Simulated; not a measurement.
Input (MP2/def2-TZVP):

Input:
```yaml
crystal:
  periodic: [false, false, false]
  atoms:
    - {symbol: Zn, position_ang: [-0.00000000, -0.00000000, -0.04961585]}
    - {symbol: H, position_ang: [0.00000000, 0.00000000, 1.48847542]}
basis:
  gaussian:
    orbitals: def2-TZVP
total_charge: 1
magnetization: {spin_polarized: false}
correlation: {method: mp2, electrons: outside_noble_gas}
relax: {f_tol: 0.003, max_steps: 100}
```

End of the output:

```
integrals: 0.01 GiB planned
489 factors; integrals over basis functions are off by at most 5.3e-4 eV
mean field: 0.08 GiB planned
mean field evaluation 32: about -48383.4679 eV, gradient 1.5e1 eV
mean field -48383.71460180 eV, -1778.0687159565 hartree, gradient 6.7e-6 eV, S^2 0.000000; 1 other end points of the search recorded, 0 dependent functions left out
9 core orbitals not correlated
reference -48383.71460180 eV, -1778.0687159565 hartree; 6, 6 occupied and 39, 39 virtual orbitals, 489 factors
densities: 0.07 GiB planned
second order -10.78367397 eV of doubles, -0.00000000 eV of singles
the calculation of the forces begins
Total energy: -48394.49827577 eV, -1778.4650086656 hartree
Atom 0 at     0.000000    -0.000000    -0.036925 Å, force     0.000000     0.000000    -0.001956 eV/Å
Atom 1 at    -0.000000     0.000000     1.475784 Å, force    -0.000000    -0.000000     0.001956 eV/Å
Dipole moment:    -0.000000     0.000000    -0.426451 e Å
Checks for a lower state left out: cluster_reference
```
